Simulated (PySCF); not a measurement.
From one molecule to another.

First species: C7H13N3.
Bonds: C1–C2, C2–C3, C2–C4, C2–C5, C5–N6, N6–C7 (aromatic), C7–C8 (aromatic), C8–N9 (aromatic), N9–N10 (aromatic), N6–N10 (aromatic). Hydrogens: H11, H12, H13 on C1; H14, H15, H16 on C3; H17, H18, H19 on C4; H20, H21 on C5; H22 on C7; H23 on C8.

Second species: C₅H₉Cl.
SMILES: `CC[C@@H](Cl)C=C`

Levels: PBE0/pcSseg-1 for dipole moment, HOMO energy, LUMO energy and HOMO–LUMO gap; GFN2-xTB for rotational constant A and rotational constant C. Geometries: GFN2-xTB. Each structure is a single optimised conformer of the isolated species, non-relativistic unless stated; the electronic structure was computed with PySCF and density fitting.

Dipoles, sizes and rotational constants follow the conformer. The torsions of the flexible species, by atom-mapped SMILES:
- `[CH3:1][C:2]([CH3:3])([CH3:4])[CH2:5][n:6]1[cH:7][cH:8][n:9][n:10]1`: C1–C2–C5–N6 -53°, C2–C5–N6–C7 96°
- `[CH2:1]=[CH:2][C@H:3]([Cl:4])[CH2:5][CH3:6]`: C1–C2–C3–Cl4 -113°, C2–C3–C5–C6 -175°

Values for the first species:

| Property | Result |
| --- | --- |
| Dipole moment | 4.55 D |
| HOMO energy | -7.51 eV |
| LUMO energy | 0.02 eV |
| HOMO–LUMO gap | 7.53 eV |
| Rotational constant A | 2.970 GHz |
| Rotational constant C | 0.821 GHz |

Problem. Estimate the same properties for the second species, and the change in each.

Solution. 
```tsv
property	first	second	second less first
dipole moment	4.55 D	2.10 D	-2.45 D
HOMO energy	-7.51 eV	-7.81 eV	-0.30 eV
LUMO energy	0.02 eV	-0.26 eV	-0.28 eV
HOMO–LUMO gap	7.53 eV	7.55 eV	+0.02 eV
rotational constant A	2.970 GHz	3.529 GHz	+0.559 GHz
rotational constant C	0.821 GHz	1.435 GHz	+0.614 GHz
```

On the first: The dipole matches unit charges of opposite sign 0.95 Å apart (1 e·Å = 4.8032 D).

On the second: The dipole equals about 7.0 × 10⁻³⁰ C·m (1 D = 3.33564 × 10⁻³⁰ C·m).

Of two timed runs behind this (PBE0/pcSseg-1 NMR shielding; inputs of 15 to 23 atoms), the shorter needed 16 s of wall time and the longer 2.1 min, on one thread (processor not recorded).
